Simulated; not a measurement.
Reactions of CH$_{4}$FGaO$_{2}$ (`O[CH2][Ga]([OH])[F]`).

Isolated molecules relaxed with PBE0-D4/def2-TZVP; ΔE leaves out vibrations. CCSD(T)/CBS adds triple-zeta CCSD(T) − MP2 to the extrapolated MP2 energy (def2 sets, frozen cores). This one scheme is used for every species. No spin–orbit coupling; open shells (•) take unrestricted orbitals. Elements past krypton have def2 core potentials. For Cd, Ga outer-core shells are correlated without core-valence functions, which leaves a few kJ/mol of doubt a bond. Scalar relativity is left out up to krypton. Each species was taken in one conformer, which may not be the lowest.

**Question.** Order these by ΔE at CCSD(T)/CBS, lowest first. (Estimate.)
A. `O[CH2][Ga]([OH])[F]` + SiH₄ → `[OH][Ga]([F])[CH2][SiH3]` + H₂O
B. `O[CH2][Ga]([OH])[F]` + HCl → `O[CH2][Ga]([F])[Cl]` + H₂O
C. `O[CH2][Ga]([OH])[F]` + `[Cl][Cd][Cl]` → `O[CH2][Ga]([F])[Cl]` + `[OH][Cd][Cl]`
D. `O[CH2][Ga]([OH])[F]` → `[CH2]O`• + `[OH][Ga][F]`•
E. `O[CH2][Ga]([OH])[F]` → `[CH2]` (triplet) + `[OH][Ga]([OH])[F]`
F. `O[CH2][Ga]([OH])[F]` + H₂ → `[OH][GaH][F]` + CH₃OH

**Answer.** A (-1.36 eV), B (-0.65 eV), F (-0.42 eV), C (+0.56 eV), D (+3.06 eV), E (+3.17 eV).

Largest T1 diagnostic: 0.018, for `[OH][Ga][F]`•.

Wall-clock times of runs on species here (2 to 11 atoms): PBE0-D4/def2-TZVP relaxation (15 runs), 0.15 s to 3.9 min each; PBE0-D4/def2-TZVP vibrational analysis (13 runs), 0.15 s to 4.5 min each. They ran on 2 to 4 threads of various AMD EPYC, Arm Neoverse and Intel Xeon processors (where recorded). Some hosts were shared with other jobs. The program was a development build.
